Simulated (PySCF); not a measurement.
# Core levels of `[C@@H](C)(I)CC=O`, C₄H₇IO

Molfile (atoms numbered from 1):
```
C4H7IO
     RDKit          3D

 13 12  0  0  0  0  0  0  0  0999 V2000
   -1.1406   -0.7574    0.7438 C   0  0  0  0  0  0  0  0  0  0  0  0
   -0.3108    0.4968    0.5878 C   0  0  2  0  0  0  0  0  0  0  0  0
   -1.5900    2.2626    0.7506 I   0  0  0  0  0  0  0  0  0  0  0  0
    0.4615    0.5755   -0.7143 C   0  0  0  0  0  0  0  0  0  0  0  0
    1.5914   -0.4157   -0.8203 C   0  0  0  0  0  0  0  0  0  0  0  0
    1.9141   -1.1966    0.0339 O   0  0  0  0  0  0  0  0  0  0  0  0
   -1.8723   -0.8581   -0.0721 H   0  0  0  0  0  0  0  0  0  0  0  0
   -0.4658   -1.6278    0.7266 H   0  0  0  0  0  0  0  0  0  0  0  0
   -1.6850   -0.7637    1.6977 H   0  0  0  0  0  0  0  0  0  0  0  0
    0.3769    0.6138    1.4361 H   0  0  0  0  0  0  0  0  0  0  0  0
   -0.2017    0.4362   -1.5875 H   0  0  0  0  0  0  0  0  0  0  0  0
    0.9146    1.5724   -0.8595 H   0  0  0  0  0  0  0  0  0  0  0  0
    2.1526   -0.3621   -1.7900 H   0  0  0  0  0  0  0  0  0  0  0  0
  1  2  1  0
  2  3  1  0
  2  4  1  0
  4  5  1  0
  5  6  2  0
  1  7  1  0
  1  8  1  0
  1  9  1  0
  2 10  1  1
  4 11  1  0
  4 12  1  0
  5 13  1  0
M  END
```

Level of theory for the core levels: PBE0/pcJ-1 (dyall-v2z on I), no solvent, finite nuclei, structure from PBE0-D3(BJ)/def2-SVP (PySCF integrals, density fitting).

Spinor energies are not binding energies: they lack relaxation and carry the functional's self-interaction error, while the splittings of deep shells compare well with spectra.

**Question.** List the spinor energies −ε of I3 between 25 eV and 9 keV with their spin–orbit splittings (spin–orbit X2C-1e with SNSO screening).

**Answer.** 
```json
{"shell": "2s", "−ε (eV)": "5125.9", "splitting (eV)": ""}
{"shell": "2p1/2", "−ε (eV)": "4805.7", "splitting (eV)": "298.19"}
{"shell": "2p3/2", "−ε (eV)": "4507.5", "splitting (eV)": ""}
{"shell": "3s", "−ε (eV)": "1044.9", "splitting (eV)": ""}
{"shell": "3p1/2", "−ε (eV)": "912.4", "splitting (eV)": "56.70"}
{"shell": "3p3/2", "−ε (eV)": "855.7", "splitting (eV)": ""}
{"shell": "3d3/2", "−ε (eV)": "622.9", "splitting (eV)": "11.76"}
{"shell": "3d5/2", "−ε (eV)": "611.2", "splitting (eV)": ""}
{"shell": "4s", "−ε (eV)": "187.32", "splitting (eV)": ""}
{"shell": "4p1/2", "−ε (eV)": "140.51", "splitting (eV)": "11.09"}
{"shell": "4p3/2", "−ε (eV)": "129.42", "splitting (eV)": ""}
{"shell": "4d3/2", "−ε (eV)": "53.72", "splitting (eV)": "1.76"}
{"shell": "4d5/2", "−ε (eV)": "51.96", "splitting (eV)": ""}
```

**Question.** What binding energies does ΔSCF with one localised hole give?

**Answer.** 
| atom | line | binding energy (eV) | −ε less binding energy (eV) | partner line (eV) |
| --- | --- | --- | --- | --- |
| I3 | 3d5/2 | 623.47 | -12.29 | 3d3/2 635.23 |

−ε falls short of the binding energy where the functional's self-interaction lifts the orbital by more than relaxation lowers the ion. The partner line adds the orbital splitting. Absolute values are off by a few eV, shifts between compounds are better.

The PySCF run behind this (13 atoms in its input) needed 3.6 min (wall time) on one thread of Arm Neoverse V1, with a peak memory of 1.7 GiB. The host was shared with other jobs, which can slow a run.
